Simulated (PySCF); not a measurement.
Isomers of C7H13NO, one GFN2-xTB conformer each. Single-point energies are computed at PBE0/pcSseg-1 (PySCF, gas phase, no added dispersion term), electronic only.

```json
{"SMILES": "CC(C)=C(C)CNC=O", "GFN2-xTB relative energy (kJ/mol)": "46.7"}
{"SMILES": "CCC/C=C\\C(=O)NC", "GFN2-xTB relative energy (kJ/mol)": "56.5"}
{"SMILES": "C=N[C@@H]1CCC[C@@H]1OC", "GFN2-xTB relative energy (kJ/mol)": "82.9"}
{"SMILES": "C/C=C\\CCNC(C)=O", "GFN2-xTB relative energy (kJ/mol)": "45.8"}
{"SMILES": "CC(=O)NCC1CCC1", "GFN2-xTB relative energy (kJ/mol)": "0.0"}
{"SMILES": "C[C@H](C#N)OC(C)(C)C", "GFN2-xTB relative energy (kJ/mol)": "105.9"}
```

Conformers: `[CH3:1][C:2]([CH3:3])=[C:4]([CH3:5])[CH2:6][NH:7][CH:8]=[O:9]` with C2–C4–C6–N7 99°, C4–C6–N7–C8 -107°, C6–N7–C8–O9 -4°; `[CH3:1][CH2:2][CH2:3]/[CH:4]=[CH:5]\[C:6](=[O:7])[NH:8][CH3:9]` with C1–C2–C3–C4 -179°, C2–C3–C4–C5 -115°, C4–C5–C6–O7 -126°, C5–C6–N8–C9 178°; `[CH2:1]=[N:2][C@@H:3]1[CH2:4][CH2:5][CH2:6][C@@H:7]1[O:8][CH3:9]` with C1–N2–C3–C4 -144°, C6–C7–O8–C9 71°, N2–C3–C4–C5 -80°, C3–C4–C5–C6 -15°, C4–C5–C6–C7 -12°, C5–C6–C7–O8 153°; `[CH3:1]/[CH:2]=[CH:3]\[CH2:4][CH2:5][NH:6][C:7]([CH3:8])=[O:9]` with C2–C3–C4–C5 90°, C3–C4–C5–N6 67°, C4–C5–N6–C7 106°, C5–N6–C7–C8 -177°; `[CH3:1][C:2](=[O:3])[NH:4][CH2:5][CH:6]1[CH2:7][CH2:8][CH2:9]1` with C1–C2–N4–C5 -176°, C2–N4–C5–C6 109°, N4–C5–C6–C7 74°, C5–C6–C7–C8 129°, C6–C7–C8–C9 -10°, C7–C8–C9–C6 10°, C5–C6–C9–C8 -130°; `[CH3:1][C@H:2]([C:3]#[N:4])[O:5][C:6]([CH3:7])([CH3:8])[CH3:9]` with C1–C2–O5–C6 -155°.

Task: What does PBE0/pcSseg-1 give for the same structures?

Result: 
```tsv
SMILES	PBE0/pcSseg-1 E (Eh)	PBE0/pcSseg-1 (kJ/mol)	GFN2-xTB (kJ/mol)	point group
C/C=C\CCNC(C)=O	-404.02443	0.0	45.8	C1
CC(=O)NCC1CCC1	-404.02158	7.5	0.0	C1
CCC/C=C\C(=O)NC	-404.02061	10.0	56.5	C1
CC(C)=C(C)CNC=O	-404.01808	16.7	46.7	C1
C[C@H](C#N)OC(C)(C)C	-403.99866	67.7	105.9	C1
C=N[C@@H]1CCC[C@@H]1OC	-403.97912	119.0	82.9	C1
```

GFN2-xTB puts CC(=O)NCC1CCC1 lowest instead; measured from each level's own lowest isomer, the values differ by up to 46.5 kJ/mol (CCC/C=C\C(=O)NC: 56.5 against 10.0). As drawn, the lowest has a C=O bond, an N–H bond and a C(=O)–N unit, which the highest lacks; the highest has a C=N bond, which the lowest lacks. Neighbours about 10 kJ/mol apart or less (C/C=C\CCNC(C)=O and CC(=O)NCC1CCC1; CC(=O)NCC1CCC1 and CCC/C=C\C(=O)NC; CCC/C=C\C(=O)NC and CC(C)=C(C)CNC=O) can change places with a better method, another conformer or zero-point energy.

Task: Which frontier levels, dipoles and rotational constants go with these structures?

Result: 
| SMILES | HOMO (eV, PBE0/pcSseg-1) | LUMO (eV) | dipole (D) | A, B, C (MHz) |
| --- | --- | --- | --- | --- |
| C/C=C\CCNC(C)=O | -7.01 | 0.30 | 3.80 | 4219, 651.2, 610.1 |
| CC(=O)NCC1CCC1 | -7.15 | 0.91 | 3.75 | 4329, 737.1, 671.0 |
| CCC/C=C\C(=O)NC | -7.15 | -0.34 | 4.24 | 2437, 904.5, 713.5 |
| CC(C)=C(C)CNC=O | -6.55 | 0.37 | 3.69 | 2386, 1106, 834.9 |
| C[C@H](C#N)OC(C)(C)C | -8.05 | 0.58 | 3.74 | 2379, 1167, 965.8 |
| C=N[C@@H]1CCC[C@@H]1OC | -6.98 | 0.03 | 1.46 | 2021, 1581, 1030 |

Run times: 6 timed runs behind this (PBE0/pcSseg-1 NMR shielding; inputs of 22 atoms) took 38 to 88 s of wall time each (median 47 s), on one thread of Arm Neoverse V1 or Intel Xeon 6975P-C (where recorded). Some hosts were shared with other jobs.
